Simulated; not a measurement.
The numbers below are computed, except where a source is named.
Neutral lawrencium, 103 electrons, occupied as [Rn] 5f14 7p1 6d2 (not the ground configuration). Level of theory: Dirac Kohn-Sham, LDA (Slater exchange, Perdew-Wang correlation), spin-unpolarised, spherical densities, finite nucleus; open shells fill j = l - 1/2 first; Fermi nuclear charge, rms radius 5.95 fm (estimated from 0.836 A^(1/3) + 0.57 fm) (a radial shooting solver on a logarithmic mesh with Libxc functionals).

Normalised radial functions P(r) = r R(r) (large component), r in bohr:

| r | 6p3/2 |
|---|---|
| 0.001338 | 0.0031 |
| 0.002216 | 0.0075 |
| 0.003668 | 0.0177 |
| 0.006071 | 0.0395 |
| 0.01013 | 0.0813 |
| 0.01677 | 0.1405 |
| 0.02776 | 0.1742 |
| 0.04595 | 0.0740 |
| 0.07606 | -0.1754 |
| 0.1259 | -0.1533 |
| 0.2084 | 0.2933 |
| 0.345 | -0.0246 |
| 0.5711 | -0.4412 |
| 0.9453 | 0.5214 |
| 1.577 | 0.8861 |
| 2.611 | 0.3545 |
| 4.322 | 0.0433 |
| 7.155 | 0.0010 |
| 11.84 | 0.0000 |
| 19.61 | 0.0000 |

6p3/2: eigenvalue -26.222 eV, 4 radial nodes at r = 0.0541, 0.151, 0.340, 0.750 bohr, <r> = 1.60 bohr, 90 % of the charge inside 2.34 bohr.

Cost: the calculation behind this took 0.25 s (wall time) on one thread (processor not recorded).
